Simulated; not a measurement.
Results of a calculation; reference values are marked as such.
All-electron atom: Sc in [Ar] 3d1 4s2 (the NIST ground configuration). Code: a radial shooting solver on a logarithmic mesh with Libxc functionals. Model: non-relativistic Kohn-Sham, BLYP, spin-polarised, spherical densities, point nucleus; open shells are filled with parallel spins first.

Unscreened Slater integrals over Kohn-Sham orbitals (hartree). They are taken over the spin-up orbitals.

| integral | value |
|---|---|
| F0(3d,3d) | 0.52185 |
| F2(3d,3d) | 0.22957 |
| F4(3d,3d) | 0.14071 |
| F0(3d,4s) | 0.29989 |
| G2(3d,4s) | 0.057380 |
| F0(3d,3p) | 0.62100 |
| F2(3d,3p) | 0.27874 |
| G1(3d,3p) | 0.34568 |
| G3(3d,3p) | 0.20524 |
| F0(3d,3s) | 0.63889 |
| G2(3d,3s) | 0.25578 |
| F0(4s,4s) | 0.24428 |
| F0(4s,3p) | 0.31652 |
| G1(4s,3p) | 0.019039 |
| F0(4s,3s) | 0.31849 |
| G0(4s,3s) | 0.013093 |
| F0(3p,3p) | 0.77253 |
| F2(3p,3p) | 0.38674 |
| F0(3p,3s) | 0.80113 |
| G1(3p,3s) | 0.53158 |
| F0(3s,3s) | 0.83311 |

Derived for the open shells (J is the average intra-shell exchange parameter used in DFT+U). 3d: Racah B = F2/49 - 5 F4/441 = 0.003090 hartree, C = 35 F4/441 = 0.01117 hartree, C/B = 3.61, F4/F2 = 0.613, J = (F2 + F4)/14 = 0.02645 hartree.

Cost: the calculation behind this took 0.15 s (wall time) on one thread (processor not recorded).
